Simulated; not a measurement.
The numbers below are computed, except where a source is named.
All-electron atom: Sr+ in [Kr] 5s1.

Level of theory: Dirac Kohn-Sham, LDA (Slater exchange, Perdew-Wang correlation), spin-unpolarised, spherical densities, point nucleus; speed of light set to 411.108 atomic units (3 times the physical value, a model run) (a radial shooting solver on a logarithmic mesh with Libxc functionals).

Energy parts (hartree):
total: -3134.23335
kinetic: 3141.86800
electron-nucleus: -7478.03202
Hartree: 1301.69048
exchange-correlation: -99.75982

Orbitals (lengths in bohr, moments of r in powers of bohr):
| orbital | occ. | eigenvalue (hartree) | <1/r> | small-component weight |
|---|---|---|---|---|
| 1s1/2 | 2 | -574.3602 | 37.61 | 2.08e-03 |
| 2s1/2 | 2 | -77.01207 | 8.407 | 4.14e-04 |
| 2p1/2 | 2 | -70.23297 | 8.398 | 4.15e-04 |
| 2p3/2 | 4 | -69.96526 | 8.362 | 4.14e-04 |
| 3s1/2 | 2 | -12.05458 | 2.835 | 1.04e-04 |
| 3p1/2 | 2 | -9.57473 | 2.735 | 9.87e-05 |
| 3p3/2 | 4 | -9.53385 | 2.726 | 9.83e-05 |
| 3d3/2 | 4 | -5.04188 | 2.512 | 8.58e-05 |
| 3d5/2 | 6 | -5.03434 | 2.510 | 8.57e-05 |
| 4s1/2 | 2 | -1.69270 | 0.9748 | 2.00e-05 |
| 4p1/2 | 2 | -1.07787 | 0.8499 | 1.57e-05 |
| 4p3/2 | 4 | -1.07321 | 0.8475 | 1.56e-05 |
| 5s1/2 | 1 | -0.31109 | 0.3277 | 2.95e-06 |

The highest occupied level is 5s1/2 at -8.465 eV. The density falls to 0.001 e/bohr^3 at r = 4.48 bohr.

Time and hardware: the calculation behind this took 0.11 s of wall time on one thread (processor not recorded).
